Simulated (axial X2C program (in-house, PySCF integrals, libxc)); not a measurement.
Excited states of MtO⁻ by EOM-EE-CCSD

Computed with an axial X2C code built on PySCF integrals: two-component X2C with atomic mean-field Coulomb and Gaunt terms, Gaussian nuclei, basis Mt dyall-acv3z, O dyall-av3z with contracted cores.

R = 1.748 Å (near the PBE0 minimum at charge -1 of the determinant lowest at the starting distance; the state shown can have its own minimum elsewhere).

Hartree–Fock spinors of MtO⁻ (one of each Kramers pair; a window near the gap, which can cut inner shells):

```json
{"ω": "1/2", "occupied": "yes", "ε (eV)": "-8.65", "character": "66% O p, 25% Mt d, 3% Mt s"}
{"ω": "3/2", "occupied": "yes", "ε (eV)": "-8.55", "character": "58% O p, 35% Mt d, 3% Mt f"}
{"ω": "3/2", "occupied": "yes", "ε (eV)": "-5.29", "character": "80% Mt d, 15% O p"}
{"ω": "1/2", "occupied": "yes", "ε (eV)": "-4.93", "character": "43% Mt s, 30% Mt d, 18% O p"}
{"ω": "5/2", "occupied": "yes", "ε (eV)": "-3.14", "character": "98% Mt d"}
{"ω": "1/2", "occupied": "yes", "ε (eV)": "-2.92", "character": "32% Mt p, 29% Mt d, 18% Mt s"}
{"ω": "3/2", "occupied": "no", "ε (eV)": "2.11", "character": "100% Mt p"}
{"ω": "1/2", "occupied": "no", "ε (eV)": "2.11", "character": "100% Mt p"}
{"ω": "1/2", "occupied": "no", "ε (eV)": "2.12", "character": "100% Mt p"}
{"ω": "1/2", "occupied": "no", "ε (eV)": "4.06", "character": "91% Mt s, 4% Mt p"}
{"ω": "3/2", "occupied": "no", "ε (eV)": "4.96", "character": "92% Mt p, 5% O p, 3% Mt d"}
{"ω": "1/2", "occupied": "no", "ε (eV)": "5.09", "character": "88% Mt p, 5% O p, 5% Mt d"}
```

Vertical excitation energies from the closed-shell determinant state of MtO⁻:

```csv
Ω,excitation (eV),cm⁻¹,hole of the leading pair,particle of the leading pair,weight of the pair (for Ω = 0 its time-reversed partner can hold as much again),singles weight
1,1.380,11133,98% Mt dδ,"56% Mt dπ, 16% Mt pπ, 13% Mt dδ",0.77,0.95
1,1.490,12021,"37% Mt dπ, 20% Mt pπ, 12% O pπ","56% Mt dπ, 16% Mt pπ, 13% Mt dδ",0.88,0.95
0⁻,1.818,14664,"37% Mt dπ, 20% Mt pπ, 12% O pπ","30% Mt pσ, 29% Mt dσ, 20% Mt dπ",0.42,0.95
2,1.849,14916,"36% Mt dπ, 20% Mt pπ, 13% O pπ","55% Mt dπ, 18% Mt pπ, 13% Mt dδ",0.81,0.94
3,1.983,15994,98% Mt dδ,"30% Mt pσ, 24% Mt dσ, 20% Mt dπ",0.91,0.92
2,2.006,16179,98% Mt dδ,"31% Mt pσ, 24% Mt dσ, 21% Mt dπ",0.71,0.93
```

This point took 3 min on 1 thread of Arm Neoverse N1, with other jobs on the host.

Reference electrons by ω block (each with its −ω partner): 1/2: 32, 3/2: 17, 5/2: 8, 7/2: 2. 16 electrons of MtO⁻ correlated (inner shells frozen), 88 natural virtual spinors (a truncated set); levels can be off by some tenths of an eV. Roots sought by Ω: (0: 5, 1: 4, 2: 3, 3: 1); rows need 60 % singles weight and stop where some Ω has no more roots. Missing are any skipped roots, higher Ω and states of a further excitation; these come out far too high here and may in truth be low or lowest. T1 of the reference 0.038 (Lee–Taylor). The highest Hartree–Fock level of the anion lies at -2.92 eV; relaxation, partly offset by correlation, puts the detachment threshold some tenths of an eV to over one eV lower in magnitude, and states above it are held by the basis set and are not bound. Number of frozen shells: Mt 6 s, 5 p, 3 d, 2 f; O 1 s. Large amplitudes in the reference (orbital relaxation or multireference character) lower the reliability.
